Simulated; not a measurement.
Program: an electronic-structure code. Geometries: PBE0-D4/def2-TZVP. ΔE: electronic, gas phase. CCSD(T)/CBS adds triple-zeta CCSD(T) − MP2 to the extrapolated MP2 energy (def2 sets, frozen cores). DFT in def2-TZVPP. B3LYP here is the variant with VWN-RPA as its local correlation; programs differ in this. One conformer a species, not always the lowest.

`NCO[SiH2]F` + `BN(B)CC` → `BN(B)[SiH2]F` + `CCOCN`  (formal exchange of groups at the Si–O bond)

| level | ΔE (kJ/mol) | difference from CCSD(T)/CBS |
| --- | --- | --- |
| PBE-D4 | 74.4 | 0.6 |
| r2SCAN-D4 | 74.6 | 0.8 |
| PBE0-D4 | 72.6 | -1.2 |
| B3LYP-D4 | 76.1 | 2.3 |
| ωB97X-V | 72.0 | -1.8 |
| ωB97M-V | 73.4 | -0.4 |
| B2PLYP | 74.3 | 0.5 |
| PBE | 72.4 | -1.4 |
| r2SCAN | 74.0 | 0.2 |
| PBE0 | 70.8 | -3.0 |
| B3LYP | 72.9 | -0.9 |
| HF/def2-TZVPP | 65.8 | -8.0 |
| MP2/def2-TZVPP | 76.7 | 2.9 |
| SCS-MP2/def2-TZVPP | 74.7 | 0.9 |
| CCSD/def2-TZVPP | 72.4 | -1.4 |
| CCSD(T)/def2-TZVPP | 73.4 | -0.4 |
| HF/def2-QZVPP | 66.2 | -7.6 |
| MP2/def2-QZVPP | 77.1 | 3.3 |
| SCS-MP2/def2-QZVPP | 75.1 | 1.3 |
| HF/CBS(def2) | 66.3 | -7.5 |
| MP2/CBS(def2) | 77.1 | 3.3 |
| CCSD/CBS(def2) | 72.7 | -1.1 |
| CCSD(T)/CBS | 73.8 | 0 |

Largest T1 diagnostic among the species: 0.012.

The D4 term adds +3.3 kJ/mol with B3LYP and +1.8 kJ/mol with PBE0; it sums over pairs of atoms, weighted by their polarisabilities, and B3LYP, whose exchange is more repulsive, gets the larger term. In def2-TZVPP, CCSD(T) changes the Hartree–Fock value by +7.6 kJ/mol (the triples alone add +1.1 kJ/mol) and MP2 changes it by +10.9 kJ/mol.

CCSD(T)/CBS has its own doubt, a few kJ/mol and more with outer-core shells, so smaller differences from it don't rank the levels.

Wall times of runs on species here (11 to 14 atoms): PBE-D4/def2-TZVPP single point (4 runs), 2 to 3 s each; B3LYP-D4/def2-TZVPP single point (4 runs), 3.9 to 5.5 s each; wB97X-V/def2-TZVPP single point (4 runs), 6 to 8.5 s each; wB97M-V/def2-TZVPP single point (4 runs), 9.5 to 12 s each; MP2/def2-QZVPP single point (4 runs), 19 to 33 s each; CCSD(T)/def2-TZVPP single point (4 runs), 2.1 to 5 min each. They ran on 4 threads of various AMD EPYC and Arm Neoverse processors. The hosts were shared, so the times are rough. The program was a development build.
